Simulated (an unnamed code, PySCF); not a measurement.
C2H7O2 (SMILES OCC[OH2+]), charge +1, singlet, at a GFN2-xTB geometry. Base run: CCSD(T)/STO-3G (PySCF).

PySCF was given this input:
```python
from pyscf import gto, scf, cc

mol = gto.M(
    atom='''
O     0.94252506   -0.38730969   -0.86405071
C     0.65499837    0.80417512   -0.13431585
C    -0.77264665    0.57361480    0.38757397
O    -0.82302888   -0.85937668    0.64821064
H     1.88719062   -0.47366135   -1.03570169
H     1.35686075    0.92709107    0.69543078
H     0.69795534    1.68283732   -0.78062733
H    -0.96521261    1.10967969    1.31661985
H    -1.51192339    0.84950994   -0.36536526
H    -0.03789511   -1.13539028   -0.01681437
H    -1.67705524   -1.25331484    0.39363000
''',
    basis='sto-3g',
    charge=1,
    verbose=4,
)

mf = scf.RHF(mol)
mf.kernel()

mycc = cc.CCSD(mf)
mycc.kernel()
et = mycc.ccsd_t()
print('E(CCSD(T)) = %.10f' % (mycc.e_tot + et))
```

The same geometry, method and basis name were run in the unnamed code and PySCF, at each program's defaults and at the settings that a row names. The base is PySCF at its defaults. Differences at the defaults can come from grids, fitting, cores and function types together.

```tsv
code and settings	ΔE vs base (mEh)	basis functions	E (Eh)	SCF cycles
PySCF, defaults (exact integrals, spherical functions, all electrons correlated)	0.000	27	-226.61879	9
unnamed code, defaults (factorised integrals, spherical functions, frozen core)	1.057	27	-226.61773	-
PySCF, frozen core	1.042	27	-226.61775	9
unnamed code, high accuracy, frozen core	1.042	27	-226.61775	-
```
